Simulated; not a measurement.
Values are calculated unless marked as measured or tabulated.
The francium ion Fr+, configuration [Rn] (the NIST ground configuration).

Code: a radial shooting solver on a logarithmic mesh with Libxc functionals. Model: Dirac Kohn-Sham, PBEsol, spin-unpolarised, spherical densities, finite nucleus; Fermi nuclear charge, rms radius 5.6951 fm.

Energy parts (eV):
| part | energy |
|---|---|
| total | -661564.02 |
| kinetic | 787482.78 |
| electron-nucleus | -1687881.36 |
| Hartree | 250439.44 |
| exchange-correlation | -11604.88 |

Orbitals (lengths in bohr, moments of r in powers of bohr; r(max) is where P^2 peaks):
| orbital | occ. | eigenvalue (eV) | r(max) |
|---|---|---|---|
| 1s1/2 | 2 | -101072.7 | 0.008957 |
| 2s1/2 | 2 | -18477.87 | 0.05279 |
| 2p1/2 | 2 | -17798.39 | 0.03816 |
| 2p3/2 | 4 | -14891.17 | 0.04647 |
| 3s1/2 | 2 | -4560.893 | 0.1487 |
| 3p1/2 | 2 | -4249.599 | 0.1380 |
| 3p3/2 | 4 | -3590.013 | 0.1546 |
| 3d3/2 | 4 | -3081.816 | 0.1195 |
| 3d5/2 | 6 | -2944.300 | 0.1239 |
| 4s1/2 | 2 | -1106.669 | 0.3323 |
| 4p1/2 | 2 | -968.4504 | 0.3288 |
| 4p3/2 | 4 | -801.4969 | 0.3618 |
| 4d3/2 | 4 | -577.1172 | 0.3509 |
| 4d5/2 | 6 | -546.0453 | 0.3607 |
| 4f5/2 | 6 | -252.6157 | 0.3120 |
| 4f7/2 | 8 | -244.9954 | 0.3164 |
| 5s1/2 | 2 | -225.7886 | 0.7051 |
| 5p1/2 | 2 | -174.9148 | 0.7310 |
| 5p3/2 | 4 | -139.0519 | 0.8044 |
| 5d3/2 | 4 | -65.4970 | 0.8935 |
| 5d5/2 | 6 | -60.5232 | 0.9197 |
| 6s1/2 | 2 | -33.5546 | 1.582 |
| 6p1/2 | 2 | -20.8451 | 1.776 |
| 6p3/2 | 4 | -16.2034 | 2.004 |

The highest occupied level is 6p3/2 at -16.203 eV. The electron density at the nucleus is 4.081e+06 e/bohr^3.

Run time: the run behind this took 0.21 s of wall time on one thread (processor not recorded).
